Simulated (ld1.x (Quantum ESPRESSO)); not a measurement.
How hard is this Po TM potential?

```
Element                 : Po (Z = 84)
Generator               : ld1.x (Quantum ESPRESSO) 7.5
Type                    : norm-conserving Troullier–Martins (Kleinman–Bylander form)
Functional              : LDA (PZ)
Relativity              : scalar-relativistic
Frozen core             : [Kr] 4d10 4f14
Valence charge          : 24
Reference configuration : 5s2 5p6 5d10 6s2 6p4
Partial waves           : 5p (bound): rc 0.90 bohr; 5d (bound): rc 1.70 bohr; 5f channel at -0.15 Ry: rc 1.45 bohr; 5s (bound): rc 1.10 bohr
Local potential         : the s channel
Core correction         : Bessel-smoothed model core inside 0.85 bohr
```

Occupied shells without a wave of their own: 6p, 6s. They enter only through the test configuration that unscreens the potential, and ld1.x also counts them in the model core charge.

The pseudo-atom Hamiltonian at the reference potential is diagonalised in spherical Bessel functions j_l(qr) that vanish at 20 bohr, with q² up to the cutoff. All-electron valence levels (Ry): 5p -7.8107, 6p -0.4275, 5d -2.4497, 5s -12.6510, 6s -1.2640.

Task: How do the lowest levels (Ry) of each channel move with the cutoff, and are there ghosts?

Result:

```json
{"cutoff (Ry)": "8", "p #1": "-4.4009", "p #2": "-0.1215", "p #3": "0.0497", "d #1": "-0.3856", "d #2": "0.0650", "f #1": "0.1124", "s #1": "-10.9674", "s #2": "-0.8724", "Σ f·Δε (mRy)": "46827.8"}
{"cutoff (Ry)": "15", "p #1": "-6.7522", "p #2": "-0.2918", "p #3": "0.0345", "d #1": "-1.1603", "d #2": "0.0601", "f #1": "0.1124", "s #1": "-11.5335", "s #2": "-1.2107", "Σ f·Δε (mRy)": "22482.8"}
{"cutoff (Ry)": "25", "p #1": "-7.4453", "p #2": "-0.3968", "p #3": "0.0282", "d #1": "-1.9825", "d #2": "0.0569", "f #1": "0.1124", "s #1": "-11.6786", "s #2": "-1.2690", "Σ f·Δε (mRy)": "9275.3"}
{"cutoff (Ry)": "35", "p #1": "-7.4715", "p #2": "-0.4098", "p #3": "0.0275", "d #1": "-2.3319", "d #2": "0.0555", "f #1": "0.1124", "s #1": "-12.1319", "s #2": "-1.2970", "Σ f·Δε (mRy)": "4610.1"}
{"cutoff (Ry)": "50", "p #1": "-7.5792", "p #2": "-0.4145", "p #3": "0.0272", "d #1": "-2.4436", "d #2": "0.0549", "f #1": "0.1124", "s #1": "-12.5367", "s #2": "-1.3743", "Σ f·Δε (mRy)": "1864.2"}
{"cutoff (Ry)": "70", "p #1": "-7.7432", "p #2": "-0.4300", "p #3": "0.0264", "d #1": "-2.4495", "d #2": "0.0549", "f #1": "0.1124", "s #1": "-12.5881", "s #2": "-1.4062", "Σ f·Δε (mRy)": "591.9"}
{"cutoff (Ry)": "100", "p #1": "-7.7975", "p #2": "-0.4387", "p #3": "0.0260", "d #1": "-2.4497", "d #2": "0.0549", "f #1": "0.1124", "s #1": "-12.6148", "s #2": "-1.4084", "Σ f·Δε (mRy)": "172.2"}
{"cutoff (Ry)": "140", "p #1": "-7.8019", "p #2": "-0.4390", "p #3": "0.0260", "d #1": "-2.4497", "d #2": "0.0549", "f #1": "0.1124", "s #1": "-12.6476", "s #2": "-1.4134", "Σ f·Δε (mRy)": "68.2"}
{"cutoff (Ry)": "180", "p #1": "-7.8093", "p #2": "-0.4398", "p #3": "0.0259", "d #1": "-2.4497", "d #2": "0.0549", "f #1": "0.1124", "s #1": "-12.6486", "s #2": "-1.4147", "Σ f·Δε (mRy)": "16.1"}
{"cutoff (Ry)": "260", "p #1": "-7.8105", "p #2": "-0.4400", "p #3": "0.0259", "d #1": "-2.4497", "d #2": "0.0549", "f #1": "0.1124", "s #1": "-12.6509", "s #2": "-1.4149", "Σ f·Δε (mRy)": "2.8"}
{"cutoff (Ry)": "400", "p #1": "-7.8109", "p #2": "-0.4401", "p #3": "0.0259", "d #1": "-2.4497", "d #2": "0.0549", "f #1": "0.1124", "s #1": "-12.6510", "s #2": "-1.4149", "Σ f·Δε (mRy)": "0.0"}
```

Result: no extra level below or beside the all-electron valence levels (p, d, f, s tested); 10 mRy is reached at 200 Ry and 1 mRy at 300 Ry.

The potential misses its own reference levels by up to 2.1 eV, so it is not fit for use. ld1.x takes every shell without a wave as core, so the model core holds the 6p, 6s electrons as well and exchange and correlation see them twice. This cancels in the reference configuration, but the file is broken for other ones, and its errors say nothing about a proper core correction. Its largest configuration-test error is -4138 meV.

The calculation behind this took 2.5 s on one thread (processor not recorded).
